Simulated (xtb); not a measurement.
xtb input (GFN1-xTB):

```bash
xtb mol.xyz --gfn 1 --sp --chrg 0 --uhf 2
```
mol.xyz:
```
4

Ga     0.26721232    -0.24668693    -0.31335001
F     -1.59772289    -0.19658130     0.23182836
F     -0.62546003     1.47894354    -0.25813325
F      1.30278495    -0.43266281     1.10562158
```

Output:

```
-----------------------------------------------------------
     |                   =====================                   |
     |                           x T B                           |
     |                   =====================                   |
     |                         S. Grimme                         |
     |          Mulliken Center for Theoretical Chemistry        |
     |                    University of Bonn                     |
      -----------------------------------------------------------

   xtb is free software: you can redistribute it and/or modify it under
   the terms of the GNU Lesser General Public License as published by
   the Free Software Foundation, either version 3 of the License, or
   (at your option) any later version.

   xtb is distributed in the hope that it will be useful,
   but WITHOUT ANY WARRANTY; without even the implied warranty of
   MERCHANTABILITY or FITNESS FOR A PARTICULAR PURPOSE.  See the
   GNU Lesser General Public License for more details.

   Cite this work as:
   * C. Bannwarth, E. Caldeweyher, S. Ehlert, A. Hansen, P. Pracht,
     J. Seibert, S. Spicher, S. Grimme, WIREs Comput. Mol. Sci., 2020, 11,
     e01493. DOI: 10.1002/wcms.1493

   for GFN2-xTB:
   * C. Bannwarth, S. Ehlert and S. Grimme., J. Chem. Theory Comput., 2019,
     15, 1652-1671. DOI: 10.1021/acs.jctc.8b01176
   for GFN1-xTB:
   * S. Grimme, C. Bannwarth, P. Shushkov, J. Chem. Theory Comput., 2017,
     13, 1989-2009. DOI: 10.1021/acs.jctc.7b00118
   for GFN0-xTB:
   * P. Pracht, E. Caldeweyher, S. Ehlert, S. Grimme, ChemRxiv, 2019, preprint.
     DOI: 10.26434/chemrxiv.8326202.v1
   for GFN-FF:
   * S. Spicher and S. Grimme, Angew. Chem. Int. Ed., 2020, 59, 15665-15673.
     DOI: 10.1002/anie.202004239

   for ALPB and GBSA implicit solvation:
   * S. Ehlert, M. Stahn, S. Spicher, S. Grimme, J. Chem. Theory Comput.,
     2021, 17, 4250-4261. DOI: 10.1021/acs.jctc.1c00471

   for ddCOSMO and CPCM-X implicit solvation:
   * M. Stahn, S. Ehlert, S. Grimme, J. Phys. Chem. A,
     2023, XX, XXXX-XXXX. DOI: 10.1021/acs.jpca.3c04382

   for DFT-D4:
   * E. Caldeweyher, C. Bannwarth and S. Grimme, J. Chem. Phys., 2017,
     147, 034112. DOI: 10.1063/1.4993215
   * E. Caldeweyher, S. Ehlert, A. Hansen, H. Neugebauer, S. Spicher,
     C. Bannwarth and S. Grimme, J. Chem. Phys., 2019, 150, 154122.
     DOI: 10.1063/1.5090222
   * E. Caldeweyher, J.-M. Mewes, S. Ehlert and S. Grimme, Phys. Chem. Chem. Phys.
     2020, 22, 8499-8512. DOI: 10.1039/D0CP00502A

   for sTDA-xTB:
   * S. Grimme and C. Bannwarth, J. Chem. Phys., 2016, 145, 054103.
     DOI: 10.1063/1.4959605

   in the mass-spec context:
   * V. Asgeirsson, C. Bauer and S. Grimme, Chem. Sci., 2017, 8, 4879.
[...]
        13        1.0000           -0.4127262             -11.2309 (HOMO)
        14                         -0.1382561              -3.7621 (LUMO)
        15                         -0.1084965              -2.9523
        16                         -0.0882229              -2.4007
        17                         -0.0835644              -2.2739
        18                         -0.0570715              -1.5530
       ...                                ...                  ...
        21                          0.2519756               6.8566
      -------------------------------------------------------------
                  HL-Gap            0.2744700 Eh            7.4687 eV
             Fermi-level           -0.3949131 Eh          -10.7461 eV

 transition dipole moment (au) for excitation:          12          13
     X       Y       Z
   0.1161   0.2000  -0.0585  total (au/Debye):    0.239   0.606
 dE (eV)             :    2.680
 oscillator strength :  0.52830E-02

 SCC (total)                   0 d,  0 h,  0 min,  0.009 sec
 SCC setup                      ...        0 min,  0.000 sec (  0.917%)
 Dispersion                     ...        0 min,  0.000 sec (  0.464%)
 classical contributions        ...        0 min,  0.000 sec (  0.198%)
 integral evaluation            ...        0 min,  0.001 sec (  9.175%)
 iterations                     ...        0 min,  0.005 sec ( 60.298%)
 molecular gradient             ...        0 min,  0.001 sec ( 15.005%)
 printout                       ...        0 min,  0.001 sec ( 13.764%)

         :::::::::::::::::::::::::::::::::::::::::::::::::::::
         ::                     SUMMARY                     ::
         :::::::::::::::::::::::::::::::::::::::::::::::::::::
         :: total energy             -16.691042378793 Eh    ::
         :: gradient norm              0.018751257697 Eh/a0 ::
         :: HOMO-LUMO gap              7.468709787919 eV    ::
         ::.................................................::
         :: SCC energy               -16.695423222735 Eh    ::
         :: -> electrostatic           0.038331235968 Eh    ::
         :: repulsion energy           0.004896958121 Eh    ::
         :: dispersion energy         -0.000516114179 Eh    ::
         :: halogen bond corr.         0.000000000000 Eh    ::
         :: add. restraining           0.000000000000 Eh    ::
         :: total charge               0.000000000000 e     ::
         :::::::::::::::::::::::::::::::::::::::::::::::::::::

           -------------------------------------------------
          |                Property Printout                |
           -------------------------------------------------

    * Orbital Energies and Occupations

         #    Occupation            Energy/Eh            Energy/eV
      -------------------------------------------------------------
         1        2.0000           -0.8521817             -23.1890
         2        2.0000           -0.8331864             -22.6722
         3        2.0000           -0.8107391             -22.0613
         4        2.0000           -0.5925479             -16.1240
         5        2.0000           -0.5738631             -15.6156
         6        2.0000           -0.5622916             -15.3007
         7        2.0000           -0.5502220             -14.9723
         8        2.0000           -0.5429658             -14.7749
         9        2.0000           -0.5363463             -14.5947
        10        1.9861           -0.5183847             -14.1060
        11        1.9782           -0.5179482             -14.0941
        12        1.0357           -0.5112034             -13.9106
        13        1.0000           -0.4127262             -11.2309 (HOMO)
        14                         -0.1382561              -3.7621 (LUMO)
        15                         -0.1084965              -2.9523
        16                         -0.0882229              -2.4007
        17                         -0.0835644              -2.2739
        18                         -0.0570715              -1.5530
        19                          0.0175428               0.4774
        20                          0.0358226               0.9748
        21                          0.2519756               6.8566
      -------------------------------------------------------------
                  HL-Gap            0.2744700 Eh            7.4687 eV
             Fermi-level           -0.3949131 Eh          -10.7461 eV

  Mulliken/CM5 charges         n(s)   n(p)   n(d)
     1Ga    0.63543  0.66678   1.336  0.750  0.279
     2F    -0.17222 -0.18105   1.872  5.300  0.000
     3F    -0.17222 -0.18105   1.872  5.300  0.000
     4F    -0.29099 -0.30468   1.814  5.477  0.000

Wiberg/Mayer (AO) data.
largest (>0.10) Wiberg bond orders for each atom

 ---------------------------------------------------------------------------
     #   Z sym  total        # sym  WBO       # sym  WBO       # sym  WBO
 ---------------------------------------------------------------------------
     1  31 Ga   2.209 --     4 F    1.042     3 F    0.583     2 F    0.583
     2   9 F    1.056 --     1 Ga   0.583     3 F    0.437
     3   9 F    1.056 --     1 Ga   0.583     2 F    0.437
     4   9 F    1.114 --     1 Ga   1.042
 ---------------------------------------------------------------------------

Topologies differ in total number of bonds
Writing topology from bond orders to xtbtopo.mol

 dipole moment from electron density (au)
     X       Y       Z
Note: The following floating-point exceptions are signalling: IEEE_DENORMAL
normal termination of xtb
   0.4316  -0.6131  -1.2403  total (Debye):    3.684

           -------------------------------------------------
          | TOTAL ENERGY              -16.691042378793 Eh   |
          | GRADIENT NORM               0.018751257697 Eh/α |
          | HOMO-LUMO GAP               7.468709787919 eV   |
           -------------------------------------------------

------------------------------------------------------------------------
------------------------------------------------------------------------
 total:
 SCF:
```
